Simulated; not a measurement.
Problem. Excited configurations of Po I: one electron is placed in a higher orbital outside [Hg] 6p3. The ground configuration is [Hg] 6p4. All-electron calculation, scalar-relativistic Kohn-Sham, r2SCAN, spin-unpolarised, spherical densities, finite nucleus; meta-GGA in the generalised Kohn-Sham scheme; Fermi nuclear charge, rms radius 5.5628 fm. Program: a radial shooting solver on a logarithmic mesh with Libxc functionals. Excitation = E - E(ground); binding = E(ion) - E, where the ion is the core of charge +1; n* = 1/sqrt(2 binding) in atomic units, and the quantum defect is n - n*.

outer orbital  excitation (eV)  binding (eV)     n*  quantum defect  eigenvalue (eV)  <r> (bohr)
6d                       7.712         1.686  2.840           3.160           -0.611       8.717
6f                       8.822         0.576  4.859           1.141           -0.322       31.24
7s                       6.098         3.300  2.030           4.970           -1.941       6.406
7d                       8.353         1.045  3.608           3.392           -0.542       17.29
7f                       8.986         0.412  5.745           1.255           -0.250       47.02

Estimate the row for 7p.

Solution. excitation (eV) 7.329; binding (eV) 2.069; n* 2.564; quantum defect 4.436; eigenvalue (eV) -1.139; <r> (bohr) 9.117. The Delta-SCF ionisation energy is 9.398 eV (NIST Atomic Spectra Database: 8.418 eV, measured). Self-interaction in the functional shifts the binding energies and quantum defects, so they are the method's values and not measured ones. Spin polarisation and multiplet splitting are left out, so open shells lie too high by an amount that depends on their filling. Spin-orbit splitting is averaged out at the scalar-relativistic level.

Beside tabulated values, note that spin-unpolarised runs miss the spin-polarisation part of the exchange energy of open shells, and scalar-relativistic runs lack spin-orbit coupling.

Cost: 8 timed runs behind this took 0.15 to 1.3 s of wall time each (median 0.16 s), on one thread (processor not recorded).
